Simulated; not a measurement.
C2H6ClSi, charge +1, singlet, at a GFN2-xTB geometry (a state made from the parent by changing its charge); MP2/STO-3G run with an electronic-structure code.

The input:
Input:
```yaml
crystal:
  periodic: [false, false, false]
  atoms:
    - {symbol: C, position_ang: [-1.44691649, -1.38485072, 0.44240738]}
    - {symbol: Si, position_ang: [0.04137962, -0.28869987, 0.10930196]}
    - {symbol: C, position_ang: [1.77817706, -0.92630856, 0.43259904]}
    - {symbol: Cl, position_ang: [-0.21902998, 1.52814197, -0.57855555]}
    - {symbol: H, position_ang: [-1.38433811, -1.87347015, 1.41570989]}
    - {symbol: H, position_ang: [-1.52919804, -2.18252101, -0.29754036]}
    - {symbol: H, position_ang: [-2.38007361, -0.81884293, 0.41370956]}
    - {symbol: H, position_ang: [2.53630916, -0.27119096, -0.00102202]}
    - {symbol: H, position_ang: [1.98501940, -0.99768171, 1.50156720]}
    - {symbol: H, position_ang: [1.92891287, -1.92595283, 0.02275415]}
basis:
  gaussian:
    orbitals: STO-3G
total_charge: 1
magnetization: {spin_polarized: false}
correlation: {method: mp2}
```

What does the program print? Leave out banner, timings and long lists.


```
Functional definition: HF
416 factors; integrals over basis functions are off by at most 2.1e-5 eV
mean field evaluation 1: about -22266.5219 eV, gradient 2.0e1 eV
mean field evaluation 2: about -22266.5989 eV, gradient 2.0e1 eV
mean field evaluation 4: about -22268.4888 eV, gradient 9.9e-1 eV
mean field evaluation 8: about -22268.4941 eV, gradient 1.0e-6 eV
mean field -22268.49408103 eV, -818.3520633505 hartree, gradient 4.1e-7 eV, S^2 0.000000; 0 other end points of the search recorded, 0 dependent functions left out
12 core orbitals not correlated
reference -22268.49408103 eV, -818.3520633505 hartree; 12, 12 occupied and 10, 10 virtual orbitals, 416 factors
second order -4.04531041 eV of doubles, -0.00000000 eV of singles
Total energy: -22272.53939144 eV, -818.5007257659 hartree
```
